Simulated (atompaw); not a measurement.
# Pseudopotential generation for lanthanum (La): PAW (atompaw), PBE, scalar-relativistic.

```json
{
  "Element": "lanthanum (La)",
  "Generator": "atompaw 4.2.0.5",
  "Type": "PAW",
  "Functional": "PBE",
  "Relativity": "scalar-relativistic",
  "Frozen core": "[Kr] 4d10",
  "Valence charge": "11",
  "Reference configuration": "4f0 5s2 5p6 5d1 6s2 6p0",
  "Partial waves": "5s (bound): rc 1.70 bohr; 6s (bound): rc 3.00 bohr; 5p (bound): rc 2.70 bohr; 6p (bound, empty): rc 3.00 bohr; 5d (bound): rc 3.00 bohr; 5d channel at 0.3 Ry: rc 3.00 bohr; 4f (bound, empty): rc 1.30 bohr; 4f channel at 0.6 Ry: rc 1.30 bohr",
  "Local potential": "ultrasoft scheme with l = 4 at 0 Ry, radius 2.65 bohr",
  "Core correction": "smooth core density matched at 2.35 bohr",
  "Augmentation charge": "sinc compensation charge, radius 3.00 bohr; PAW radius 3.00 bohr; waves and projectors: custom polynom vanderbiltortho"
}
```

All-electron outer shells of the reference configuration (PBE, scalar-relativistic, ld1.x):

| shell | level (eV) | outermost node (bohr) | outermost maximum (bohr) |
| --- | --- | --- | --- |
| 4p | -200.00 | 0.34 | 0.63 |
| 4d | -103.85 | 0.32 | 0.68 |
| 5s | -38.92 | 0.77 | 1.41 |
| 5p | -22.40 | 0.83 | 1.58 |
| 4f | -4.35 | – | 0.75 |
| 6s | -3.68 | 1.86 | 3.84 |
| 5d | -3.09 | 0.95 | 2.21 |
| 6p | -1.35 | 2.21 | 4.93 |

(1) Does the generator finish with these settings?

## Answers

(1) No. atompaw 4.2.0.5 stopped with "atompaw: The overlap operator has at least one negative eigenvalue!": the overlap operator built from these waves and projectors is not positive definite.

Cost: the atompaw run behind this lasted 19 s of wall time on one thread (processor not recorded).
